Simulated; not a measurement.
Zr3+, 37 electrons, occupied as [Kr] 4d1. Calculated with a radial shooting solver on a logarithmic mesh with Libxc functionals: scalar-relativistic Kohn-Sham, PBE, spin-polarised, spherical densities, finite nucleus; open shells are filled with parallel spins first (spin-orbit coupling, left out, can overturn this in heavy ions); Fermi nuclear charge, rms radius 4.2694 fm.

Local quantities along the radius. ELF = 1/(1 + alpha^2) is the electron localisation function; alpha = (tau - tau_W)/tau_unif compares the Pauli kinetic energy density with that of the uniform gas (summed over spins). tau is taken from the large components.

```
   r/bohr * ELF (the largest magnitude, 0.999, reaches the edge; | marks zero)
 0.003372 |                                                      *
 0.004462 |                                                      *
 0.005904 |                                                      *
 0.007812 |                                                      *
  0.01042 |                                                      *
  0.01379 |                                                      *
  0.01824 |                                                     *
  0.02433 |                                                   *
  0.03219 |                                           *
  0.04259 |                         *
   0.0568 |                *
  0.07516 |                        *
  0.09945 |                                      *
   0.1316 |                                         *
   0.1755 |                          *
   0.2322 |              *
   0.3072 |                              *
   0.4098 |                                          *
   0.5422 |                                    *
   0.7174 |             *
   0.9568 |                    *
    1.266 |                                           *
    1.675 |                                        *
    2.216 |                 *
    2.956 | *
    3.911 *
    5.175 *
```

On this mesh the ELF has minima near r = 0.057, 0.23, 0.83 bohr, which separate the shells, and maxima near 0.11 (0.77), 0.41 (0.78), 1.5 (0.81).

The run behind this took 0.21 s of wall time on one thread of Intel Xeon Platinum 8375C. The host was shared with other jobs.
